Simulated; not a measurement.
Trend from Ac2+ to Lr2+: ionisation energy by Delta-SCF between NIST ground configurations, and size. Method: Dirac Kohn-Sham, BLYP, spin-unpolarised, spherical densities, finite nucleus; open shells fill j = l - 1/2 first; Fermi nuclear charge, rms radius of each element as measured or else 0.836 A^(1/3) + 0.57 fm; computed with a radial shooting solver on a logarithmic mesh with Libxc functionals.

species  configuration  configuration of the ion  IE (eV)  NIST (eV)       kind   -e(HOMO) (eV)  r at 0.001 e/bohr^3 (bohr)
Ac2+          [Rn] 7s1                      [Rn]   17.594      17.44  semi-emp.  14.662 (7s1/2)                        4.54
Th2+      [Rn] 5f1 6d1                  [Rn] 5f1   17.795      18.32  semi-emp.  13.555 (5f5/2)                        4.15
Pa2+      [Rn] 5f2 6d1                  [Rn] 5f2   18.159       18.6  semi-emp.  14.195 (6d3/2)                        4.11
U2+           [Rn] 5f4                  [Rn] 5f3   19.302       19.8       exp.  13.303 (5f5/2)                        3.88
Np2+          [Rn] 5f5                  [Rn] 5f4   20.457       19.7  semi-emp.  14.252 (5f5/2)                        3.83
Pu2+          [Rn] 5f6                  [Rn] 5f5   21.541       21.1  semi-emp.  15.140 (5f5/2)                        3.78
Am2+          [Rn] 5f7                  [Rn] 5f6   21.411       21.7  semi-emp.  14.935 (5f7/2)                        3.74
Cm2+          [Rn] 5f8                  [Rn] 5f7   22.349       20.1  semi-emp.  15.698 (5f7/2)                        3.69
Bk2+          [Rn] 5f9                  [Rn] 5f8   23.240       21.6  semi-emp.  16.419 (5f7/2)                        3.65
Cf2+         [Rn] 5f10                  [Rn] 5f9   24.087       22.4  semi-emp.  17.104 (5f7/2)                        3.62
Es2+         [Rn] 5f11                 [Rn] 5f10   24.895       22.7  semi-emp.  17.754 (5f7/2)                        3.58
Fm2+         [Rn] 5f12                 [Rn] 5f11   25.667       23.2  semi-emp.  18.373 (5f7/2)                        3.54
Md2+         [Rn] 5f13                 [Rn] 5f12   26.404       24.3  semi-emp.  18.963 (5f7/2)                        3.51
No2+         [Rn] 5f14                 [Rn] 5f13   27.110       25.8  semi-emp.  19.524 (5f7/2)                        3.48
Lr2+     [Rn] 5f14 7s1                 [Rn] 5f14   22.020      21.80     theory  18.334 (7s1/2)                        4.04

Reference values: NIST Atomic Spectra Database (exp. = measured, semi-emp. = semi-empirical, theory = theoretical value adopted there). Spin polarisation and multiplet splitting are left out, so open shells lie too high by an amount that depends on their filling.

Beside tabulated values, note that spin-unpolarised runs miss the spin-polarisation part of the exchange energy of open shells.

Cost: 30 timed runs behind this needed 0.16 to 0.2 s of wall time each (median 0.19 s), on one thread (processor not recorded).
